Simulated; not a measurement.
Consider the formal exchange of groups at the Al–Zn bond: `[CH3][AlH][Zn][CH3]` + `C=CC(=C)Cl` → `C=[C](Cl)[AlH][CH3]` + `C=[CH][Zn][CH3]`.

Computed with an electronic-structure code on PBE0-D4/def2-TZVP structures; ΔE is electronic, products minus reactants. CCSD(T)/CBS adds triple-zeta CCSD(T) − MP2 to the extrapolated MP2 energy (def2 sets, frozen cores). DFT in def2-TZVPP. B3LYP here is the variant with VWN-RPA as its local correlation; programs differ in this. Scalar relativity is left out up to krypton. Each species was taken in one conformer, which may not be the lowest.

`[CH3][AlH][Zn][CH3]`:

Cartesian coordinates in Å:
```
C 2.593 -0.502 -0.744
Al 0.962 0.550 -1.042
Zn -1.160 0.283 0.277
C -2.820 0.073 1.310
H 2.824 -1.089 -1.641
H 3.452 0.160 -0.586
H 2.536 -1.192 0.101
H 1.069 1.623 -2.228
H -2.794 -0.837 1.917
H -3.690 0.011 0.651
H -2.972 0.920 1.986
```

`C=CC(=C)Cl`:

```xyz
10

C    -0.946   -1.312   -0.880
C    -0.677   -0.283   -0.084
C     0.626    0.324    0.131
C     0.830    1.358    0.944
Cl    1.966   -0.358   -0.733
H    -0.170   -1.800   -1.458
H    -1.956   -1.691   -0.971
H    -1.477    0.187    0.483
H    -0.007    1.784    1.483
H     1.810    1.792    1.087
```

`C=[C](Cl)[AlH][CH3]`:

```xyz
11

C     1.518   -0.800    0.882
C     0.265   -1.226    0.739
Cl   -0.178   -2.767    1.440
Al   -1.115   -0.217   -0.216
C    -0.591    1.497   -0.982
H     1.808    0.154    0.453
H     2.283   -1.360    1.412
H    -2.572   -0.829   -0.320
H    -1.414    1.985   -1.510
H     0.235    1.378   -1.692
H    -0.239    2.185   -0.206
```

`C=[CH][Zn][CH3]`:

Cartesian coordinates in Å:
```
C -2.347 0.147 -0.397
C -1.229 0.874 -0.370
Zn 0.515 0.159 0.049
C 2.256 -0.580 0.471
H -3.319 0.577 -0.636
H -2.358 -0.919 -0.183
H -1.347 1.934 -0.603
H 2.221 -1.672 0.508
H 2.997 -0.296 -0.282
H 2.611 -0.224 1.442
```

| level | ΔE (kJ/mol) | difference from CCSD(T)/CBS |
| --- | --- | --- |
| PBE-D4 | 28.0 | 14.2 |
| r2SCAN-D4 | 19.9 | 6.1 |
| PBE0-D4 | 27.8 | 14.0 |
| B3LYP-D4 | 19.0 | 5.2 |
| ωB97X-V | 12.9 | -0.9 |
| ωB97M-V | 11.0 | -2.8 |
| B2PLYP | 13.7 | -0.1 |
| PBE | 28.5 | 14.7 |
| r2SCAN | 20.2 | 6.4 |
| PBE0 | 28.3 | 14.5 |
| B3LYP | 19.8 | 6.0 |
| HF/def2-TZVPP | 19.1 | 5.3 |
| MP2/def2-TZVPP | 5.6 | -8.2 |
| SCS-MP2/def2-TZVPP | 7.0 | -6.8 |
| CCSD/def2-TZVPP | 12.2 | -1.6 |
| CCSD(T)/def2-TZVPP | 11.7 | -2.1 |
| HF/def2-QZVPP | 17.8 | 4.0 |
| MP2/def2-QZVPP | 6.4 | -7.4 |
| SCS-MP2/def2-QZVPP | 7.6 | -6.2 |
| HF/CBS(def2) | 17.6 | 3.8 |
| MP2/CBS(def2) | 7.7 | -6.1 |
| CCSD/CBS(def2) | 14.3 | 0.5 |
| CCSD(T)/CBS | 13.8 | 0 |

Largest T1 diagnostic among the species: 0.014.

In def2-TZVPP, CCSD(T) changes the Hartree–Fock value by −7.4 kJ/mol (the triples alone add −0.5 kJ/mol) and MP2 by −13.5 kJ/mol.

CCSD(T)/CBS has its own doubt, a few kJ/mol, so smaller differences from it don't rank the levels.

Wall-clock times of runs on species here (10 to 11 atoms): PBE-D4/def2-TZVPP single point (4 runs), 1.1 to 2.7 s each; B3LYP-D4/def2-TZVPP single point (4 runs), 2 to 5.5 s each; B97M-V/def2-TZVPP single point (2 runs), 2.8 to 7.5 s each; wB97M-V/def2-TZVPP single point (4 runs), 4.3 to 12 s each; MP2/def2-QZVPP single point (2 runs), 20 to 28 s each; CCSD(T)/def2-TZVPP single point (2 runs), 1.7 to 2.3 min each. They ran on 4 threads of various AMD EPYC and Arm Neoverse processors. The hosts were shared, and the program was a development build.
